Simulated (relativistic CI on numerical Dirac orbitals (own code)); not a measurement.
What each ingredient does to the levels of Hs98+

Base calculation: Dirac-Coulomb-Breit CI, separate exchange-only KLI orbitals for each configuration, model QED (radiative potential, 1s self-energy scaled to tabulated hydrogen-like ionisation energies), unscaled Slater integrals.

Configuration list (outside the closed core 1s2): 2s2 2p6, 2s2 2p5 3s, 2s2 2p5 3p, 2s2 2p5 3d, 2s 2p6 3s, 2s2 2p5 4s, 2s 2p6 3p, 2s2 2p5 4p, 2s2 2p5 4d, 2s2 2p4 3s2, 2s 2p6 3d, 2s2 2p5 4f, 2s2 2p4 3s 3p, 2s2 2p4 3s 3d, 2s2 2p4 3p2, 2s2 2p4 3p 3d. Levels of other configurations are missing.

The lowest level and the first level of each name with at least 55 % of one term (blank where a level has no safe partner in the second run):

| Level | Base (eV) | Shift (eV) |
| --- | --- | --- |
| 2s2 2p6 1S_0 | 0.0 | 0.0 |
| 2s2 2p5 3s 3P°_2 | 17188.8 | +1.1 |
| 2s2 2p5 3s 1P°_1 | 17204.6 | +1.1 |
| 2s2 2p5 3p 3D_3 | 20003.2 | +1.2 |
| 2s2 2p5 3p 1P_1 | 20005.5 | +1.2 |
| 2s2 2p5 3p 3P_2 | 20027.6 | +1.2 |
| 2s2 2p5 3p 1S_0 | 20129.1 | +1.2 |
| 2s2 2p5 3d 3P°_0 | 20263.7 | +1.1 |
| 2s2 2p5 3d 3P°_1 | 20276.7 | +1.1 |
| 2s2 2p5 3d 3F°_4 | 20753.6 | +1.1 |
| 2s2 2p5 3d 3D°_3 | 20783.5 | +1.1 |
| 2s2 2p5 3d 1P°_1 | 20824.7 | +1.1 |
| 2s2 2p5 4s 3P°_2 | 25909.9 | +1.5 |
| 2s2 2p5 4s 1P°_1 | 25915.0 | +1.5 |
| 2s2 2p5 3s 3P°_0 | 26171.6 | +1.1 |
| 2s2 2p5 3s 3P°_1 | 26173.3 | +1.1 |
| 2s2 2p5 3p 3D_1 | 26426.5 | +1.2 |
| 2s2 2p5 3p 3P_0 | 26533.5 | +1.2 |
| 2s2 2p5 4p 3D_3 | 27057.4 | +1.5 |
| 2s2 2p5 4p 3P_2 | 27066.7 | +1.5 |
| 2s 2p6 3s 1S_0 | 27155.4 | +1.2 |
| 2s2 2p5 4d 3P°_0 | 27155.8 | +1.6 |

At this charge energies of transitions that change n are usually good to better than 1 %, and those within a shell (Δn = 0) to a few per cent.

(1) One thing was changed in a second run, which moved the levels as shown. Which?
A. configuration mixing switched off
B. Breit term removed
C. QED terms removed
D. one mean potential for all configurations
E. P86 correlation estimate

Results:

(1) E. P86 correlation estimate. A correlation estimate moves all levels of a configuration together before mixing; mixed levels move by a weighted share.

LS names give the leading component of a level, which can be under half, so a name can repeat, a term be missing and a line seem to break the LS rules.

Cost: two timed runs behind this needed 0.77 s of wall time each, on one thread (processor not recorded).
